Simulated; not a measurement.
Geometry optimisation, DFT PBE, scalar-relativistic, plane waves, PAW.

input.yaml

```yaml
accuracy: low
crystal:
  lattice:
    - [8.480926, 0.0, 0.0]
    - [0.0, 8.480926, 0.0]
    - [0.0, 0.0, 8.480926]
  atoms:
    - { symbol: O, position: [0.7891184, 0.5237563, 0.3948516] }
    - { symbol: C, position: [0.7164508, 0.6309566, 0.3322026] }
    - { symbol: H, position: [0.7525457, 0.7554196, 0.3442165] }
    - { symbol: H, position: [0.6103694, 0.6097387, 0.259851] }
    - { symbol: O, position: [0.183671, 0.1468009, 0.3186008] }
    - { symbol: C, position: [0.2996239, 0.2091029, 0.2605427] }
    - { symbol: H, position: [0.2945596, 0.3266397, 0.204886] }
    - { symbol: H, position: [0.4163632, 0.1515696, 0.2602834] }
    - { symbol: O, position: [0.488612, 0.6905902, 0.8301175] }
    - { symbol: C, position: [0.525001, 0.6569883, 0.6950467] }
    - { symbol: H, position: [0.4567973, 0.5718564, 0.6240606] }
    - { symbol: H, position: [0.6282511, 0.7097581, 0.6359454] }
    - { symbol: O, position: [0.0958323, 0.0931383, 0.9705425] }
    - { symbol: C, position: [0.0075895, 0.0715742, 0.8589829] }
    - { symbol: H, position: [-0.1183238, 0.0427073, 0.8748179] }
    - { symbol: H, position: [0.0485157, 0.0796725, 0.735704] }
    - { symbol: O, position: [0.4696988, 0.2104739, 0.9670605] }
    - { symbol: C, position: [0.4688337, 0.0868025, 0.8935622] }
    - { symbol: H, position: [0.4773802, 0.0833029, 0.7637434] }
    - { symbol: H, position: [0.459454, -0.0288065, 0.9525944] }
    - { symbol: O, position: [0.8736249, 0.365934, 0.1277835] }
    - { symbol: C, position: [0.9992964, 0.3947927, 0.1915895] }
    - { symbol: H, position: [1.0062001, 0.4507718, 0.3088793] }
    - { symbol: H, position: [1.1134277, 0.3666075, 0.1357517] }
    - { symbol: O, position: [0.2019596, 0.4595144, 0.6125199] }
    - { symbol: C, position: [0.2755009, 0.3701491, 0.6979768] }
    - { symbol: H, position: [0.3889183, 0.3174743, 0.6619201] }
    - { symbol: H, position: [0.2329117, 0.3367556, 0.8163374] }
    - { symbol: O, position: [0.9087768, 0.1150209, 0.3270189] }
    - { symbol: C, position: [0.8079083, 0.0154427, 0.3023796] }
    - { symbol: H, position: [0.7550967, -0.054889, 0.3983098] }
    - { symbol: H, position: [0.763573, -0.0101301, 0.1827192] }
    - { symbol: O, position: [0.9443427, 0.6964793, 0.1458319] }
    - { symbol: C, position: [0.8953537, 0.7332528, 0.0156584] }
    - { symbol: H, position: [0.7691984, 0.7557528, -0.0070747] }
    - { symbol: H, position: [0.9743274, 0.7461695, -0.0869795] }
    - { symbol: O, position: [0.2261991, 0.7796889, 0.2007007] }
    - { symbol: C, position: [0.3513855, 0.8280127, 0.252571] }
    - { symbol: H, position: [0.4521524, 0.8562673, 0.1752023] }
    - { symbol: H, position: [0.3711864, 0.8462991, 0.3798964] }
basis:
  ecutwfc: 420.0
kpoints:
  mp_grid: { grid: [1, 1, 1] }
hamiltonian:
  xc: pbe
scf:
  occupations: { method: fermi_dirac, width: 0.02 }
  lower_state_search: "off"
relax:
  f_tol: 0.3
  max_steps: 15
  adjacent_minimum: "off"
output:
  write_density: true
  write_potential: true
  elf: true
  volumetric_format: npy
```

Run as:

```bash
$ dft run input.yaml --threads 1 --pin off --max-ram 3072MiB --backend cpu --events-out ev --progress --plain --runs-dir out
```

**Question.** Where does it end, and by what steps?

**Answer.** The run ended unconverged. The force dipped under the threshold on the way, but the program's further checks kept it going. Limits of this set-up: coarse k mesh, low accuracy level. After 15 steps the energy has fallen by 2.288 eV; O5 moved furthest, 1.80 Å.

```csv
step,energy less start (eV),largest force component (eV/Å),accepted
0,0.0000,1.702,yes
1,-0.4702,1.642,yes
2,-0.6852,2.037,yes
3,-1.1750,1.414,yes
4,-1.4757,1.108,yes
5,-1.6458,0.877,yes
6,-1.7837,0.492,yes
7,-1.8813,0.483,yes
8,-1.9648,0.412,yes
9,-2.0626,0.262,yes
10,-2.0626,0.262,yes
11,-2.1223,0.875,yes
12,-2.0024,1.962,no
13,-2.1805,0.774,yes
14,-2.2283,0.482,yes
15,-2.2884,0.544,yes
```

```xyz
40
Lattice="8.4809 0.0000 0.0000 0.0000 8.4809 0.0000 0.0000 0.0000 8.4809" Properties=species:S:1:pos:R:3
O 5.606 4.160 3.490
C 5.547 4.913 2.537
H 5.707 6.013 2.654
H 5.318 4.566 1.510
O 3.289 1.157 3.197
C 3.795 2.006 2.476
H 3.245 2.927 2.170
H 4.841 1.927 2.097
O 4.748 6.171 7.055
C 4.839 6.027 5.853
H 4.009 5.604 5.245
H 5.763 6.321 5.299
O 0.669 0.260 7.545
C -0.247 0.723 6.885
H -1.303 0.630 7.228
H -0.087 1.227 5.903
O 3.613 1.661 8.100
C 3.377 0.652 7.456
H 3.268 0.683 6.344
H 3.285 -0.357 7.916
O 7.405 2.426 0.733
C 8.400 2.712 1.371
H 8.349 3.286 2.317
H 9.418 2.420 1.018
O 1.686 4.906 5.820
C 2.019 3.826 6.259
H 2.898 3.267 5.861
H 1.470 3.326 7.090
O 7.916 0.868 3.497
C 6.937 0.339 3.020
H 6.203 -0.209 3.660
H 6.716 0.385 1.929
O 7.805 5.675 1.040
C 7.873 6.129 -0.085
H 7.034 6.720 -0.521
H 8.764 5.960 -0.730
O 2.378 5.540 1.911
C 2.789 6.581 2.392
H 3.401 7.317 1.808
H 2.592 6.876 3.450
```

The run took 81 s on 1 thread of Intel(R) Xeon(R) Platinum 8488C (Sapphire Rapids), on a shared host, peak memory 0.59 GiB.
